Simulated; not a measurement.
Isomers of CH7B2FSi, relaxed with PBE0-D4/def2-TZVP; electronic energies, one conformer each and not always the lowest. Functionals use def2-TZVPP; CBS adds triple-zeta CCSD(T) − MP2 to the MP2 limit of def2-TZVPP and def2-QZVPP.

(1) Order them by energy at frozen-core CCSD(T)/CBS, lowest first. (Best estimate.)
A. `B[SiH](C)BF`
B. `BB(C)[SiH2]F`
C. `B[SiH](B)CF`
D. `B[SiH2]C(B)F`

(2) How do MP2/CBS(def2), PBE0-D4, B3LYP-D4, r2SCAN-D4 place them (kcal/mol, against `BB(C)[SiH2]F`)? (An estimate is asked.)

Results:

(1) B (0.0 kcal/mol), A (5.5 kcal/mol), D (57.0 kcal/mol), C (65.9 kcal/mol).

(2) Computed: 
```tsv
isomer	MP2/CBS(def2)	PBE0-D4	B3LYP-D4	r2SCAN-D4
`B[SiH](C)BF`	6.4	5.5	6.6	6.9
`B[SiH2]C(B)F`	58.2	55.3	56.8	55.8
`B[SiH](B)CF`	69.1	65.3	65.8	67.5
```

B3LYP here is the variant with VWN-RPA as its local correlation; programs differ in this.

Wall times of runs on species here (12 atoms): PBE0-D4/def2-TZVPP single point (4 runs), 2.5 to 3.4 s each; CCSD(T)/def2-TZVPP single point (4 runs), 2.1 to 3.6 min each. They ran on 4 threads of Arm Neoverse V1 or Arm Neoverse V2. The hosts were shared, and the program was a development build.
